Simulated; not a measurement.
Reactions of CH$_{4}$F$_{2}$O$_{2}$Ti (`C[O][Ti]([OH])([F])[F]`).

Program: an electronic-structure code. Geometries: PBE0-D4/def2-TZVP. ΔE: electronic, gas phase. CCSD(T)/CBS is the MP2 limit (def2-TZVPP, def2-QZVPP) plus CCSD(T) − MP2 in def2-TZVPP, frozen cores. This one scheme is used for every species. def2 core potentials past Kr. For Br, In, Se, Ti outer-core shells are correlated without core-valence functions, which leaves a few kJ/mol of doubt a bond. Scalar relativity is left out up to krypton. One conformer a species, not always the lowest.

**Question.** Order these by ΔE at CCSD(T)/CBS, lowest first. (Best estimate.)
A. `C[O][Ti]([OH])([F])[F]` + `C=NC(=N)S` → `[OH][Ti]([F])([F])[SH]` + `C=NC(=N)OC`
B. `C[O][Ti]([OH])([F])[F]` + `C[Se][In]([F])[F]` → `C[Se][Ti]([OH])([F])[F]` + `C[O][In]([F])[F]`
C. `C[O][Ti]([OH])([F])[F]` + HBr → `[OH][Ti]([F])([F])[Br]` + CH₃OH
D. `C[O][Ti]([OH])([F])[F]` + `[Cl][In]([Cl])[Br]` → `[OH][Ti]([F])([F])[Br]` + `C[O][In]([Cl])[Cl]`
E. `C[O][Ti]([OH])([F])[F]` + H₂S → `[OH][Ti]([F])([F])[SH]` + CH₃OH
F. `C[O][Ti]([OH])([F])[F]` + `C1SS1` → `CC1SS1` + `[OH][Ti]([OH])([F])[F]`

**Answer.** F (-0.57 eV), C (-0.08 eV), A (+0.18 eV), E (+0.52 eV), D (+1.02 eV), B (+1.45 eV).

Largest T1 diagnostic: 0.024, for `[OH][Ti]([F])([F])[SH]`.

Wall times of runs on species here: PBE0-D4/def2-TZVP vibrational analysis (13 runs), 2.9 s to 3.1 min each. They ran on 2 to 4 threads of various AMD EPYC, Arm Neoverse and Intel Xeon processors (where recorded), plus one NVIDIA H100 GPU for one of the runs. Some shared hosts and GPUs; development build.
